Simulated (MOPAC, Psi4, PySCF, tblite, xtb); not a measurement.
Dimer C2H6 ··· F2 (SMILES CC and FF) at R = 3.54 Å between the centres of mass, closest contact 3.00 Å (lowest of the rigid-body minima from ten starts at GFN2-xTB). Geometry in Å and degrees:

```
C
H 1 1.0918
H 1 1.0918 2 107.56
H 1 1.0918 2 107.56 3 115.60
C 1 1.5262 2 111.32 3 -122.20
H 5 1.0918 1 111.32 2 -60.00
H 5 1.0918 6 107.56 1 -122.20
H 5 1.0918 6 107.56 7 -115.60
F 2 2.9979 1 111.70 3 50.56
F 9 1.3965 2 93.77 1 -22.25
```

- GFN2-xTB (tblite)
- SAPT0/jun-cc-pVDZ, frozen core (Psi4)
- revPBE/def2-TZVP, counterpoise-corrected (Psi4)
- revPBE-D3(BJ)/def2-TZVP, counterpoise-corrected (Psi4)
- PBE/def2-TZVP, counterpoise-corrected (Psi4)
- PBE-D3(BJ)/def2-TZVP, counterpoise-corrected (Psi4)
- HF/aug-cc-pVDZ, counterpoise-corrected (Psi4)
- MP2/aug-cc-pVDZ = DF-MP2/aug-cc-pVDZ, frozen core, counterpoise-corrected (Psi4 1.11)
- SCS-MP2/aug-cc-pVDZ = DF-SCS-MP2/aug-cc-pVDZ, frozen core, counterpoise-corrected in Psi4
- AM1, restricted, heats of formation (MOPAC)
- PM6, restricted, heats of formation (MOPAC)
- GFN1-xTB (xtb)
- RKS-B3LYP/6-31G* = restricted B3LYP/6-31G*, spherical d, no counterpoise correction (PySCF 2.14.0)
- RHF/STO-3G = restricted Hartree-Fock/STO-3G, no counterpoise correction run with PySCF 2.14.0
- RKS-B3LYP/6-311+G** = PySCF with restricted B3LYP/6-311+G**, spherical d, no counterpoise correction
- RHF/LANL2DZ = restricted Hartree-Fock/LANL2DZ, no counterpoise correction (PySCF)

Question: What interaction energy does each level give?

Answer: 
| method | E_int / kJ/mol |
|---|---|
| RKS-B3LYP/6-31G* | -4.02 |
| PBE-D3(BJ)/def2-TZVP | -2.57 |
| GFN2-xTB | -2.04 |
| MP2/aug-cc-pVDZ | -1.79 |
| revPBE-D3(BJ)/def2-TZVP | -1.53 |
| GFN1-xTB | -1.38 |
| SCS-MP2/aug-cc-pVDZ | -0.99 |
| PBE/def2-TZVP | -0.62 |
| SAPT0/jun-cc-pVDZ | -0.47 |
| RKS-B3LYP/6-311+G** | -0.09 |
| RHF/STO-3G | 0.09 |
| RHF/LANL2DZ | 0.29 |
| PM6 | 0.58 |
| AM1 | 1.25 |
| HF/aug-cc-pVDZ | 1.50 |
| revPBE/def2-TZVP | 2.15 |
